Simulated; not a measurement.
Reactions of C$_{2}$H$_{8}$SSi$_{2}$ (`C=C[SiH2][SiH2]S`).

Computed with an electronic-structure code on PBE0-D4/def2-TZVP structures; ΔE is electronic, products minus reactants. CCSD(T)/CBS is the MP2 limit (def2-TZVPP, def2-QZVPP) plus CCSD(T) − MP2 in def2-TZVPP, frozen cores. This one scheme is used for every species. One conformer a species, not always the lowest.

Problem. Order these by ΔE at CCSD(T)/CBS, lowest first. (Best estimate.)
A. `C=C[SiH2][SiH2]S` + CH₄ → `C[SiH2][SiH2]S` + `C=C`
B. `C=C[SiH2][SiH2]S` + CH₃SH → `CS[SiH2]S` + `C=C[SiH3]`
C. `C=C[SiH2][SiH2]S` + `BNC` → `BN(C)[SiH2]S` + `C=C[SiH3]`
D. `C=C[SiH2][SiH2]S` + `O[SiH2]OCS` → `SCO[SiH2]S` + `C=C[SiH2][SiH2]O`
E. `C=C[SiH2][SiH2]S` + NH₃ → `N[SiH2]S` + `C=C[SiH3]`
F. `C=C[SiH2][SiH2]S` + `[OH][AlH][OH]` → `C=C[O][AlH][OH]` + `[SiH3][SiH2]S`
G. `C=C[SiH2][SiH2]S` + `O[SiH2]F` → `C=C[SiH2]O[SiH2]F` + `[SiH3]S`

Solution. G (-25.2 kcal/mol), B (-15.0 kcal/mol), E (-11.3 kcal/mol), C (-8.1 kcal/mol), A (+2.4 kcal/mol), D (+6.9 kcal/mol), F (+16.0 kcal/mol).

Largest T1 diagnostic: 0.013, for `C=C[O][AlH][OH]`.

Wall-clock times of runs on species here: PBE0-D4/def2-TZVP vibrational analysis (14 runs), 1.7 s to 2.7 min each. They ran on 2 to 4 threads of various AMD EPYC, Arm Neoverse and Intel Xeon processors (where recorded), plus one NVIDIA H100 GPU for one of the runs. Some shared hosts and GPUs; development build.
